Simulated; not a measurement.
`[SiH3][SnH]([SiH3])[SiH3]` + `[CH3][Ge][OH]` → `[CH3][Ge][O][SiH3]` + `[SiH3][SnH2][SiH3]` at 500 K and 1 bar (cleavage of the Si–Sn bond).

Program: an electronic-structure code. Geometries: PBE0-D4/def2-TZVP. ΔE: electronic, gas phase. CCSD(T)/CBS is the MP2 limit (def2-TZVPP, def2-QZVPP) plus CCSD(T) − MP2 in def2-TZVPP, frozen cores. Elements past krypton have def2 core potentials. For Ge, Sn outer-core shells are correlated without core-valence functions, which leaves a few kJ/mol of doubt a bond. Scalar relativity is left out up to krypton. Each species was taken in one conformer, which may not be the lowest.

| species | CCSD(T)/CBS energy (Eh) | H − E (kJ/mol) | S (J/(mol·K)) |
| --- | --- | --- | --- |
| `[SiH3][SnH]([SiH3])[SiH3]` | -1087.27117 | 281.9 | 542.2 |
| `[CH3][Ge][OH]` | -2191.75471 | 161.1 | 346.9 |
| `[CH3][Ge][O][SiH3]` | -2482.07221 | 216.5 | 431.5 |
| `[SiH3][SnH2][SiH3]` | -796.97679 | 218.2 | 453.5 |

H − E and S are ideal-gas, rigid-rotor, harmonic terms from PBE0-D4/def2-TZVP, for one conformer and one mirror image of each species. 1 Eh = 2625.50 kJ/mol, R = 8.31446 J/(mol·K).

By hand: ΔE, ΔH, ΔS and ΔG.

ΔE = (-2482.07221) + (-796.97679) − (-1087.27117) − (-2191.75471) = -0.02312 Eh = -60.7 kJ/mol. Δ(H − E) = 216.5 + 218.2 − 281.9 − 161.1 = -8.3, so ΔH = -69.0 kJ/mol. ΔS = 431.5 + 453.5 − 542.2 − 346.9 = -4.1 J/(mol·K). ΔG = -69.0 − 500 × (-4.1)/1000 = -67.0 kJ/mol.

By hand: the equilibrium constant, and the temperature at which ΔG would vanish if ΔH and ΔS stayed fixed.

log₁₀ K = −ΔG/(RT ln 10) = 7.0. ΔG = 0 at ΔH/ΔS = 16829 K, far beyond where these terms or the molecules hold.

The number of gas molecules stays the same, so ΔS is small and ΔH decides. A doubt of 5 kJ/mol in ΔE shifts log₁₀ K by 0.5 here. Other conformers and mirror images would add mixing entropy, several J/(mol·K) or more a flexible species. Modes under 60 cm⁻¹, often nearly free rotors, make the harmonic entropy too high. These are equilibria of isolated gas molecules and say nothing of rates. Largest T1 diagnostic: 0.014 (customary marks: 0.02 for closed shells, 0.045 for open ones).

Wall times of runs on species here (7 to 14 atoms): PBE0-D4/def2-TZVPP single point (4 runs), 2 to 6.5 s each on 2 to 4 threads; MP2/def2-QZVPP single point (3 runs), 11 to 43 s each on 2 to 4 threads, plus one NVIDIA H100 GPU for one of the runs; CCSD(T)/def2-TZVPP single point (4 runs), 2.4 s to 16 min each on 2 to 4 threads, plus one NVIDIA H100 GPU for 2 of the runs; PBE0-D4/def2-TZVP vibrational analysis (4 runs), 85 s to 7.9 min each on 2 to 4 threads. The processor was Arm Neoverse V2 (where recorded). Some hosts and some GPUs were shared, and the program was a development build.
